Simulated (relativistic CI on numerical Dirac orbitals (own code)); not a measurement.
**Line list: Electric-dipole lines, Hs XXXVIII**

These numbers are calculated, not measured: Dirac-Coulomb-Breit CI, KLI orbitals optimised for each configuration, a model potential for QED, unscaled Slater integrals (own radial code, finite nucleus).

Configuration list (outside the closed core [Kr] 4d10 4f14): 5s²5p⁶5d³, 5s²5p⁶5d²5f, 5s²5p⁵5d⁴, 5s²5p⁶5d²5g, 5s²5p⁶5d²6s, 5s²5p⁵5d³5f, 5s5p⁶5d⁴, 5s²5p⁶5d5f6s, 5s²5p⁶5d²6p, 5s²5p⁵5d³5g, 5s5p⁶5d³5f, 5s²5p⁶5d5f5g, 5s²5p⁶5d6s6p, 5s²5p⁶5d²6d, 5s5p⁶5d³5g, 5s²5p⁶5d²7s, 5s²5p⁶5d²6g, 5s5p⁶5d³6s, 5s²5p⁶5d²7d, 5s²5p⁶5d²8s, 5s²5p⁶5d²8d, 5s²5p⁶5d5f², 5s²5p⁶5f³, 5s²5p⁶5f²5g, 5s²5p⁶5f²6s, 5s²5p⁵5d5f³, 5s²5p⁶5d6s², 5s²5p⁶5f6s², 5s²5p⁶5g6s², 5s²5p⁵5d5f6s², 5s²5p⁶5d6p², 5s²5p⁶5f6p², 5s²5p⁶5g6p², 5s²5p⁶6s6p², 5s²5p⁵5d5f6p². Double excitations out of closed p, d and f shells are left out; levels of such configurations are missing from the list, as are those of other unlisted configurations, and high levels can miss mixing partners. These lack a partner that the ground configuration has and come out too high: 5s²5p⁶5d²6p, 5s²5p⁵5d³5g, 5s5p⁶5d³5f, 5s²5p⁶5d²6d, 5s5p⁶5d³5g.

```tsv
λ vac (nm)	Lower	Upper	A (s⁻¹)	gf	Branching (%)
3.3139	5s²5p⁶5d³ ²G7/2 [5]	5s²5p⁵5d⁴ ²D°5/2 [311]	4.54e+12	4.49e+00	37.4
3.3284	5s²5p⁶5d³ ²H9/2 [4]	5s²5p⁵5d⁴ ²F°7/2 [301]	6.94e+12	9.22e+00	57.6
3.3772	5s²5p⁶5d³ ⁴F3/2 [1]	5s²5p⁵5d⁴ ⁴D°1/2 [237]	1.11e+13	3.80e+00	99.5
3.3823	5s²5p⁶5d³ ²D5/2 [7]	5s²5p⁵5d⁴ ²D°5/2 [311]	5.62e+12	5.79e+00	46.3
3.3982	5s²5p⁶5d³ ²D5/2 [7]	5s²5p⁵5d⁴ ²F°7/2 [301]	2.72e+12	3.77e+00	22.6
3.4136	5s²5p⁶5d³ ⁴F5/2 [2]	5s²5p⁵5d⁴ ²G°7/2 [272]	1.98e+12	2.77e+00	33.7
3.4461	5s²5p⁶5d³ ²G7/2 [5]	5s²5p⁵5d⁴ ²G°7/2 [272]	3.18e+12	4.53e+00	53.9
3.4482	5s²5p⁶5d³ ⁴F5/2 [2]	5s²5p⁵5d⁴ ⁴D°3/2 [266]	4.26e+12	3.04e+00	68.4
3.4502	5s²5p⁶5d³ ²H9/2 [4]	5s²5p⁵5d⁴ ²H°9/2 [270]	5.00e+12	8.92e+00	82.0
3.5208	5s²5p⁶5d³ ²H11/2 [13]	5s²5p⁵5d⁴ ²I°13/2 [383]	2.04e+12	5.32e+00	100.0
3.6452	5s²5p⁶5d³ ⁴F3/2 [1]	5s²5p⁶5d²6p ²D°3/2 [230]	3.35e+12	2.67e+00	98.5
4.9371	5s²5p⁶5d³ ²G7/2 [5]	5s²5p⁶5d²5f ²G°9/2 [177]	1.61e+12	5.90e+00	45.1
4.9602	5s²5p⁶5d³ ⁴F3/2 [1]	5s²5p⁶5d²5f ²F°5/2 [102]	5.66e+12	1.25e+01	98.2
4.9821	5s²5p⁶5d³ ⁴F5/2 [2]	5s²5p⁶5d²5f ⁴G°7/2 [163]	2.35e+12	7.00e+00	48.0
4.9826	5s²5p⁶5d³ ⁴P3/2 [3]	5s²5p⁶5d²5f ²D°5/2 [169]	1.32e+12	2.95e+00	34.1
4.9835	5s²5p⁶5d³ ²H9/2 [4]	5s²5p⁶5d²5f ²I°11/2 [172]	4.73e+12	2.11e+01	93.4
4.9939	5s²5p⁶5d³ ⁴F5/2 [2]	5s²5p⁶5d²5f ⁴F°5/2 [161]	1.85e+12	4.16e+00	49.5
5.0154	5s²5p⁶5d³ ⁴P3/2 [3]	5s²5p⁶5d²5f ⁴F°3/2 [165]	2.92e+12	4.40e+00	59.6
5.0201	5s²5p⁶5d³ ²H9/2 [4]	5s²5p⁶5d²5f ²H°11/2 [167]	8.13e+11	3.69e+00	30.6
5.0206	5s²5p⁶5d³ ²G7/2 [5]	5s²5p⁶5d²5f ²H°9/2 [168]	2.85e+12	1.08e+01	63.6
5.0216	5s²5p⁶5d³ ⁴F3/2 [1]	5s²5p⁶5d²5f ²D°3/2 [96]	2.80e+12	4.24e+00	79.7
5.0518	5s²5p⁶5d³ ²G7/2 [5]	5s²5p⁶5d²5f ⁴G°7/2 [163]	2.12e+12	6.50e+00	43.3
5.0903	5s²5p⁶5d³ ⁴F3/2 [1]	5s²5p⁵5d⁴ ²P°3/2 [92]	1.34e+12	2.08e+00	68.3
5.0995	5s²5p⁶5d³ ⁴P3/2 [10]	5s²5p⁶5d²5f ²F°5/2 [206]	1.90e+12	4.45e+00	46.1
5.1104	5s²5p⁶5d³ ⁴F7/2 [8]	5s²5p⁶5d²5f ²F°7/2 [200]	1.75e+12	5.49e+00	43.3
5.1143	5s²5p⁶5d³ ⁴F7/2 [8]	5s²5p⁶5d²5f ⁴G°9/2 [199]	2.33e+12	9.12e+00	52.1
5.1215	5s²5p⁶5d³ ²H11/2 [13]	5s²5p⁶5d²5f ²I°13/2 [207]	4.24e+12	2.33e+01	100.0
5.1267	5s²5p⁶5d³ ⁴F9/2 [9]	5s²5p⁶5d²5f ⁴G°11/2 [201]	2.84e+12	1.34e+01	66.1
5.1500	5s²5p⁶5d³ ⁴F9/2 [9]	5s²5p⁶5d²5f ⁴G°9/2 [199]	1.91e+12	7.60e+00	42.8
5.1588	5s²5p⁶5d³ ²D5/2 [14]	5s²5p⁶5d²5f ²F°7/2 [210]	1.87e+12	5.97e+00	71.1
5.1621	5s²5p⁶5d³ ⁴P5/2 [12]	5s²5p⁶5d²5f ⁴P°3/2 [203]	3.52e+12	5.63e+00	97.1
5.1630	5s²5p⁶5d³ ²F7/2 [15]	5s²5p⁶5d²5f ²G°9/2 [209]	3.50e+12	1.40e+01	85.6
5.1698	5s²5p⁶5d³ ⁴P5/2 [12]	5s²5p⁶5d²5f ²D°5/2 [202]	2.17e+12	5.22e+00	55.3
5.1910	5s²5p⁶5d³ ²H11/2 [13]	5s²5p⁶5d²5f ⁴G°11/2 [201]	1.35e+12	6.56e+00	31.5
5.1993	5s²5p⁶5d³ ²D3/2 [16]	5s²5p⁶5d²5f ²F°5/2 [213]	2.98e+12	7.25e+00	83.2
5.2123	5s²5p⁵5d⁴ ⁴P°3/2 [20]	5s²5p⁵5d³5f ²D5/2 [273]	3.12e+12	7.63e+00	97.9
5.2370	5s²5p⁶5d³ ⁴F5/2 [2]	5s²5p⁶5d²5f ²G°7/2 [139]	9.05e+11	2.98e+00	42.1
5.2853	5s²5p⁶5d³ ²H9/2 [4]	5s²5p⁶5d²5f ²G°9/2 [142]	1.59e+12	6.66e+00	77.4
5.5974	5s²5p⁶5d³ ²G9/2 [17]	5s²5p⁶5d²5f ²H°11/2 [215]	2.77e+12	1.56e+01	93.4
5.6407	5s²5p⁶5d³ ²D5/2 [19]	5s²5p⁶5d²5f ²F°7/2 [224]	2.74e+12	1.04e+01	94.1
5.6731	5s²5p⁶5d³ ²G9/2 [17]	5s²5p⁶5d²5f ²G°9/2 [212]	2.46e+12	1.19e+01	88.8
5.7507	5s²5p⁶5d³ ²G9/2 [17]	5s²5p⁵5d⁴ ²F°7/2 [211]	2.15e+12	8.51e+00	79.8
5.8051	5s²5p⁶5d³ ²H11/2 [13]	5s²5p⁶5d²5f ²H°11/2 [167]	1.23e+12	7.49e+00	46.4
5.8494	5s²5p⁶5d³ ⁴F9/2 [9]	5s²5p⁶5d²5f ⁴D°7/2 [156]	1.06e+12	4.33e+00	61.6
5.9098	5s²5p⁶5d³ ²H9/2 [4]	5s²5p⁵5d⁴ ²F°7/2 [91]	8.22e+11	3.44e+00	49.6
```

Terms are leading LS components. Brackets give the number of a level in order of energy, since labels repeat. The list gives strong lines, with weight on those to low levels, without lines whose two gauges differ by over a factor of 2.5, among the lowest 400 of 8920 levels, so that lines to higher ones, which can be the strongest, are missing. Levels whose partners in the same complex of configurations lie outside the list can be far off, and so can their lines. Rates are taken at the computed energies, electric ones in the length gauge.

At this charge energies of transitions that change n are usually good to better than 1 %, and those within a shell (Δn = 0) to a few per cent. Terms inside the open d or f shell come out 10 to 20 % too wide with unscaled integrals.

LS names give the leading component of a level, which can be under half, so a name can repeat, a term be missing and a line seem to break the LS rules.

The run behind this needed 15 s of wall time on one thread of Arm Neoverse V2. The host was shared with other jobs, which can slow a run.
